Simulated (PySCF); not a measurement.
Isomers of C7H7N, one GFN2-xTB conformer each. Single-point energies are computed at PBE0/pcSseg-1 (PySCF, gas phase, no added dispersion term), electronic only.

Task: Rank them by PBE0/pcSseg-1 energy, lowest first (kJ/mol).
A. `[H]/[N:1]=[CH:2]\[c:3]1[cH:4][cH:5][cH:6][cH:7][cH:8]1` with N1–C2–C3–C4 0° (phenylmethanimine)
B. `[N:1]#[C:2][CH2:3][C:4]1=[CH:5][C@@H:6]2[CH2:7][C@H:8]12` with C2–C3–C4–C5 -127°
C. `[H]/[N:8]=[CH:7]/[C@@H:5]([C:4]#[C:3][C:2]#[CH:1])[CH3:6]` with C4–C5–C7–N8 123°
D. `N#CC1=C[C@@H]2C[C@@H]2C1`

Result: A (0.0), D (107.8), B (274.8), C (368.6).

As drawn, the lowest has an aromatic ring, which the highest lacks; the highest has a C≡C bond, which the lowest lacks. GFN2-xTB itself gives, in the same order: 0.0, 63.7, 224.3, 312.3. Both levels put the same isomer lowest; measured from each level's own lowest isomer, the values differ by up to 56.3 kJ/mol ([H]/N=C/[C@H](C)C#CC#C: 312.3 against 368.6).

Task: Which frontier levels, dipoles and rotational constants go with these structures?

Result: 
```tsv
SMILES	HOMO (eV, PBE0/pcSseg-1)	LUMO (eV)	dipole (D)	A, B, C (MHz)
[H]/N=C\c1ccccc1	-7.42	-1.49	2.92	5276, 1570, 1210
N#CC1=C[C@@H]2C[C@@H]2C1	-7.28	-1.27	4.86	6039, 1438, 1285
N#CCC1=C[C@@H]2C[C@H]12	-6.76	-0.42	4.04	5487, 1285, 1198
[H]/N=C/[C@H](C)C#CC#C	-7.25	-0.89	1.78	4775, 900.4, 785.3
```

Run times: 4 timed runs behind this (PBE0/pcSseg-1 NMR shielding; inputs of 15 atoms) took 16 to 42 s of wall time each, on one thread of Intel Xeon Platinum 8259CL (where recorded). Some hosts were shared with other jobs, which can slow a run.
